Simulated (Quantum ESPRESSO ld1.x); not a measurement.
Values are calculated unless marked as measured or tabulated.
The aim is the curium ion Cm2+ in [Rn] 5f8. What will ld1.x (Quantum ESPRESSO 7.5) do with this input?

```
 &input
    zed=96.0,
    iswitch=1,
    rel=0,
    dft='PBE',
    config='[Rn] 5f8',
    verbosity='high',
    beta=1.5,
    prefix='ld1',
    max_out_wfc=37,
    file_charge='ld1.rho',
 /
```

Answer. Not converged. The potential oscillates and the cycle does not converge; the default beta = 0.2 does.

Output (excerpt):

```
     Program LD1 v.7.5 starts

     Message from routine scf:
     warning: at least one error in KS equations
     --------------------------- All-electron run ----------------------------

     atomic number is 96.00
     dft =PBE   lsd =0 sic =0 latt =0  beta=1.50 tr2=1.0E-14
     Exchange-correlation= PBE
                           (   1   4   3   4   0   0   0)
     mesh =2023 r(mesh) = 100.65027 a.u. xmin = -7.00 dx = 0.00800
     1 Ry =  13.60569312 eV

     n l     nl                  e(Ry)          e(Ha)          e(eV)
     1 0     1S 1( 2.00)   -8066.871939829   -4033.435969914-109755.3840758
     2 0     2S 1( 2.00)   -1411.791009151    -705.895504576 -19208.3952243
     2 1     2P 1( 6.00)   -1367.955684715    -683.977842357 -18611.9852521
     3 0     3S 1( 2.00)    -361.170212780    -180.585106390  -4913.9710803
     3 1     3P 1( 6.00)    -339.526808194    -169.763404097  -4619.4975593
     4 0     4S 1( 2.00)     -93.551664650     -46.775832325  -1272.8352404
     4 1     4P 1( 6.00)     -83.406348733     -41.703174366  -1134.8011854
     3 2     3D 1(10.00)    -299.091460440    -149.545730220  -4069.3466265
     5 0     5S 1( 2.00)     -20.941445667     -10.470722833   -284.9228833
     5 1     5P 1( 6.00)     -16.907835269      -8.453917634   -230.0428180
     4 2     4D 1(10.00)     -64.449433102     -32.224716551   -876.8792087
     6 0     6S 1( 2.00)      -3.596709671      -1.798354836    -48.9357280
     5 2     5D 1(10.00)      -9.803515835      -4.901757918   -133.3836280
     4 3     4F 1(14.00)     -38.059199720     -19.029599860   -517.8217919
     6 1     6P 1( 6.00)      -2.504236440      -1.252118220    -34.0718725
     5 3     5F 1( 8.00)      -1.667298876      -0.833649438    -22.6847569

     final scf error:  7.0E-15 reached in  24 iterations

     Etot =  -56793.394756 Ry,  -28396.697378 Ha, -772713.500466 eV

     Ekin =   56782.428172 Ry,   28391.214086 Ha,  772564.292481 eV
     Encl = -134670.326646 Ry,  -67335.163323 Ha,-1832283.137112 eV
     Eh   =   22027.908478 Ry,   11013.954239 Ha,  299704.962887 eV
     Exc  =    -933.404760 Ry,    -466.702380 Ha,  -12699.618721 eV
```

Run on one thread of a shared host, so times are rough (Intel(R) Xeon(R) Processor @ 2.60GHz): 0.5 s of CPU time, 0.96 s wall, 24 iterations on 2023 mesh points, peak memory 30 MiB.
